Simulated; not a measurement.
Es2.25+, configuration [Rn] 5f9.75 6d1 (fractional occupations, a model configuration).

Calculated with a radial shooting solver on a logarithmic mesh with Libxc functionals: Dirac Kohn-Sham, LDA (Slater exchange, Perdew-Wang correlation), spin-unpolarised, spherical densities, finite nucleus; open shells are shared between the two j in proportion to 2j + 1; Fermi nuclear charge, rms radius 5.85 fm (estimated from 0.836 A^(1/3) + 0.57 fm).

Energy parts (hartree):
part                       energy
total                 -33951.9013
kinetic                43373.6301
electron-nucleus      -89249.2140
Hartree                12456.2298
exchange-correlation    -532.5472

Orbitals (lengths in bohr, moments of r in powers of bohr; <r^-3> diverges for s and p1/2; r(90%) holds 90 % of the orbital's charge):
orbital,occ.,eigenvalue (hartree),<r>,r(90%),<r^-3>,small-component weight
1s1/2,2,-5090.206,0.01221,0.0228,-,1.51e-01
2s1/2,2,-978.9713,0.05035,0.0802,-,3.62e-02
2p1/2,2,-948.1431,0.04026,0.0689,-,3.65e-02
2p3/2,4,-744.4377,0.05149,0.0838,46260,2.98e-02
3s1/2,2,-253.4040,0.1316,0.195,-,1.26e-02
3p1/2,2,-238.9462,0.1229,0.187,-,1.26e-02
3p3/2,4,-191.1202,0.1430,0.214,11850,1.06e-02
3d3/2,4,-168.1691,0.1227,0.191,2126,1.05e-02
3d5/2,6,-158.8999,0.1285,0.198,1562,1.00e-02
4s1/2,2,-67.80742,0.2841,0.407,-,4.70e-03
4p1/2,2,-61.07528,0.2809,0.408,-,4.60e-03
4p3/2,4,-48.14201,0.3196,0.461,3256,3.84e-03
4d3/2,4,-37.44356,0.3134,0.464,557.6,3.62e-03
4d5/2,6,-35.13368,0.3245,0.479,397.2,3.45e-03
4f5/2,6,-21.02313,0.3076,0.473,102.5,3.11e-03
4f7/2,8,-20.38547,0.3129,0.480,94.96,3.04e-03
5s1/2,2,-16.18407,0.5781,0.815,-,1.63e-03
5p1/2,2,-13.40687,0.5955,0.847,-,1.53e-03
5p3/2,4,-10.06155,0.6767,0.962,837.3,1.24e-03
5d3/2,4,-5.97887,0.7407,1.08,122.7,1.02e-03
5d5/2,6,-5.48115,0.7684,1.12,85.73,9.61e-04
5f5/2,4.17857,-1.03297,1.078,1.71,11.99,5.21e-04
5f7/2,5.57143,-0.96213,1.111,1.77,10.76,4.96e-04
6s1/2,2,-2.93065,1.264,1.80,-,4.02e-04
6p1/2,2,-2.09014,1.400,2.02,-,3.25e-04
6p3/2,4,-1.54588,1.653,2.39,127.4,2.32e-04
6d3/2,0.4,-0.66053,2.373,3.57,9.338,1.05e-04
6d5/2,0.6,-0.62382,2.490,3.74,6.238,9.45e-05

The highest occupied level is 6d5/2 at -16.975 eV. Summed over all electrons, <r^2> = 55.44 bohr^2, which gives a Langevin (diamagnetic) susceptibility term of -43.9 x 10^-6 cm^3/mol. The density falls to 0.001 e/bohr^3 at r = 3.76 bohr.

Run time: the calculation behind this needed 0.29 s of wall time on one thread (processor not recorded).
